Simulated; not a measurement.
Q: Species: At10+. Configuration: [Xe] 4f14 5d7 (the NIST ground configuration). Calculated with a radial shooting solver on a logarithmic mesh with Libxc functionals: scalar-relativistic Kohn-Sham, SCAN, spin-polarised, spherical densities, finite nucleus; open shells are filled with parallel spins first (spin-orbit coupling, left out, can overturn this in heavy ions); meta-GGA in the generalised Kohn-Sham scheme; Fermi nuclear charge, rms radius 5.5391 fm. Some entries of the table are withheld. Estimate them.

orbital  occ.  eigenvalue (eV)  r(max) (bohr)  <r^2> (bohr^2)
1s up       1        -96128.67       0.009300       0.0003253
1s down     1        -96128.64       0.009300       0.0003253
2s up       1        -17590.89        0.05428        0.004906
2s down     1        -17590.54        0.05428        0.004906
2p up       3        -14985.46        0.04555        0.004236
2p down     3        -14985.11        0.04555        0.004236
3s up       1        -4425.921         0.1531         0.03145
3s down     1        -4425.754         0.1531         0.03145
3p up       3        -3682.970         0.1540         0.03291
3p down     3        -3682.760         0.1540         0.03291
3d up       5        -2957.265         0.1258         0.02734
3d down     5        -2956.908         0.1258         0.02734
4s up       1        -1169.842         0.3433          0.1485
4s down     1        -1169.215         0.3434          0.1485
4p up       3        -925.2753         0.3631          0.1707
4p down     3        -924.7131         0.3633          0.1706
4d up       5        -651.6425         0.3680          0.1897
4d down     5        -650.9865         0.3681          0.1894
4f up       7        -353.4155         0.3275          0.2051
4f down     7        -352.6449         0.3275          0.2041
5s up       1        -343.3595         0.7336          0.6803
5s down     1        -339.6292         0.7308          0.6752
5p up       3        -271.0495         0.8125          0.8485
5p down     3        -266.8811         0.8106          0.8447
5d up       5        -186.6451            (1)           1.172
5d down     2        -182.5170            (2)           1.178

A: 
(1) 5d up r(max) (bohr): 0.9294
(2) 5d down r(max) (bohr): 0.9257

Time and hardware: the calculation behind this took 0.3 s (wall time) on one thread (processor not recorded).
